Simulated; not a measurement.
Results of a calculation; reference values are marked as such.
Orbital eigenvalues (eV) of neutral actinium, [Rn] 6d1 7s2, at several levels of relativity; Dirac values are averaged over j with weights 2j + 1. Spin-unpolarised spherical Kohn-Sham, PBE, point nucleus unless stated (finite: rms radius 5.6697 fm), a radial shooting solver on a logarithmic mesh with Libxc functionals. A level marked "c x" has the speed of light scaled by that factor and shares open shells by 2j + 1; other Dirac levels either fill j = l - 1/2 first or share by 2j + 1.

shell       non-rel.  scalar-rel.  scalar-rel., finite nucleus  Dirac, 2j+1 shares, finite nucleus  change of magnitude, last against first (%)
4s           -985.26      -1225.4                      -1224.0                             -1219.3                                       +23.75
4p           -865.07      -934.58                      -934.66                             -946.88                                        +9.46
4d           -641.60      -629.25                      -629.31                             -626.93                                        -2.29
4f           -333.82      -300.76                      -300.81                             -299.24                                       -10.36
5s           -210.12      -262.78                      -262.46                             -261.22                                       +24.32
5p           -165.15      -175.13                      -175.16                             -177.89                                        +7.71
5d           -87.660      -80.129                      -80.152                             -79.669                                        -9.12
6s           -32.421      -40.588                      -40.532                             -40.292                                       +24.28
6p           -20.166      -20.121                      -20.132                             -20.614                                        +2.22
6d           -3.6456      -2.2523                      -2.2571                             -2.2567                                       -38.10
7s           -3.3219      -3.9451                      -3.9409                             -3.9439                                       +18.72
7p (empty)   -1.4185      -1.1843                      -1.1867                             -1.2377                                       -12.75

Timing: 4 timed runs behind this needed 0.14 to 0.25 s of wall time each, on one thread (processor not recorded).
